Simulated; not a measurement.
Ti(C5H4Me)2(SH)2 (C₁₂H₁₆S₂Ti). The state is a singlet with charge 0. Geometry PBE-D4/def2-SVP, basis def2-TZVP.

| run | HOMO (eV) | LUMO (eV) |
| --- | --- | --- |
| A | -4.89 | -2.77 |
| B | -5.88 | -1.86 |
| C | -6.77 | -0.73 |
| D | -5.09 | -2.69 |

Single mean-field runs in def2-TZVP are fitted with def2-universal-jkfit.

**Question.** The runs used BHLYP, PBE, PBE0, r2SCAN. Estimate which is which.

**Answer.** A PBE (0 % exact exchange); B PBE0 (25 % exact exchange); C BHLYP (50 % exact exchange); D r2SCAN (0 % exact exchange). Exact exchange lowers occupied and raises empty levels; among semilocal functionals meta-GGAs tend to open the gap a little, and such runs are hard to tell apart. The gap grows from 2.12 eV (PBE) to 6.04 eV (BHLYP).

Timing: 4 timed runs behind this (inputs of 31 atoms) needed 3.4 to 5.5 s of wall time each, on one NVIDIA H100 GPU, with 2 threads of AMD EPYC 7R13. The hosts and some GPUs were shared, so the times are rough. The program was a development build.
